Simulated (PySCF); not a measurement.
PySCF was given this input:
```python
from pyscf import gto, scf, dft, solvent

mol = gto.Mole()
mol.atom = '''
    I    -1.797867   -0.091827   -0.103441
    C    -0.020816    0.827455    0.166200
    I     1.801123   -0.037621    0.077441
    H    -0.047696    1.895992    0.380823
'''
mol.basis = 'def2-svp'
mol.ecp = {'I': 'def2-svp'}
mol.charge = 1
mol.spin = 0
mol.verbose = 4
mol.build()

mf = dft.RKS(mol)
mf.xc = 'pbe0'
mf = mf.PCM()
mf.with_solvent.method = 'COSMO'
mf.with_solvent.eps = 7.4257
mf.kernel()
```

Task: Predict the Mulliken (on the basis functions themselves) charges in atom order from PBE0/def2-SVP, COSMO(tetrahydrofuran) (PySCF).

Result: I1 0.51, C2 -0.27, I3 0.51, H4 0.24

Task: What total energy does PBE0/def2-SVP, COSMO(tetrahydrofuran) give?

Result: -633.7702 Eh

Task: Predict the number of basis functions from PBE0/def2-SVP, COSMO(tetrahydrofuran).

Result: 71
